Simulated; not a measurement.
# Cost against result

Saddle point of CH₅FO₂Si, singlet (CH₄O₂Si ([CH3][Si]([O])[OH]) + HF → CH₄O₂Si ([CH2][Si]([OH])[OH]) + HF; bonds formed: F2–H4, O5–H9; bonds broken: F2–H9, C3–H4), PBE0-D4/def2-TZVP structure:

```json
{"atom": "Si1", "x (Å)": "-0.0783", "y (Å)": "0.2769", "z (Å)": "0.6702"}
{"atom": "F2", "x (Å)": "-0.8643", "y (Å)": "-0.9128", "z (Å)": "-1.8175"}
{"atom": "C3", "x (Å)": "1.1041", "y (Å)": "0.1478", "z (Å)": "-0.6109"}
{"atom": "H4", "x (Å)": "0.1802", "y (Å)": "-0.5865", "z (Å)": "-1.3461"}
{"atom": "O5", "x (Å)": "-1.6164", "y (Å)": "0.1883", "z (Å)": "0.2770"}
{"atom": "O6", "x (Å)": "0.1955", "y (Å)": "0.2317", "z (Å)": "2.2529"}
{"atom": "H7", "x (Å)": "2.0946", "y (Å)": "-0.2106", "z (Å)": "-0.3466"}
{"atom": "H8", "x (Å)": "1.1368", "y (Å)": "1.0262", "z (Å)": "-1.2570"}
{"atom": "H9", "x (Å)": "-1.6017", "y (Å)": "-0.2246", "z (Å)": "-0.6589"}
{"atom": "H10", "x (Å)": "-0.5505", "y (Å)": "0.0636", "z (Å)": "2.8368"}
```

Barriers are electronic and count from the start structure reached by relaxing down the imaginary mode.

Basis: as named in each row; cores frozen in the correlated methods. B3LYP uses VWN-RPA correlation. Extrapolation: Hartree–Fock as exp(−7.88 √X), correlation as X^−2.97.

Times are rough, for one single point on 4 threads of a shared host (Arm Neoverse V1).

The estimate by CCSD(T) at an estimated basis limit (MP2 extrapolated from triple and quadruple zeta, plus CCSD(T) − MP2 in triple zeta) is 33.98 kcal/mol.

```csv
method,basis,time (s),barrier (kcal/mol),method less estimate
HF,STO-3G,under 1,50.95,16.98
PBE-D4,STO-3G,under 1,17.74,-16.23
SPW92,def2-SVP,under 1,16.40,-17.57
B3LYP-D4,6-31G,under 1,29.61,-4.37
PBE-D4,def2-SVP,under 1,24.14,-9.84
PBE0-D4,def2-SVP,under 1,27.50,-6.47
SPW92,def2-TZVPP,1,19.60,-14.38
PBE-D4,def2-TZVPP,2,27.04,-6.94
BLYP-D4,def2-TZVPP,2,30.12,-3.85
B3LYP-D4,def2-TZVPP,2,31.81,-2.17
BHLYP-D4,def2-TZVPP,2,34.77,0.79
PBE0-D4,def2-TZVPP,3,29.66,-4.32
CAM-B3LYP-D4,def2-TZVPP,3,31.65,-2.33
wB97M-V,def2-SVP,4,28.75,-5.23
r2SCAN-D4,def2-TZVPP,4,28.87,-5.11
r2SCAN0-D4,def2-TZVPP,4,30.66,-3.32
CCSD(T),def2-SVP,6,36.21,2.23
B2PLYP,def2-TZVPP,6,33.60,-0.37
PBE-QIDH,def2-TZVPP,6,32.55,-1.43
wB97X-V,def2-TZVPP,7,32.53,-1.45
RPA on PBE,def2-TZVPP,7,34.42,0.44
B97M-V,def2-TZVPP,8,31.90,-2.08
wB97M-V,def2-TZVPP,8,31.63,-2.34
MP2,def2-QZVPP,21,33.90,-0.07
CCSD(T),def2-TZVPP,170,34.34,0.37
```

All methods are single points on the PBE0-D4 structures.

T1 diagnostic: at most 0.015.

Labels in which every atom is bracketed show which atoms are joined, not bond orders.
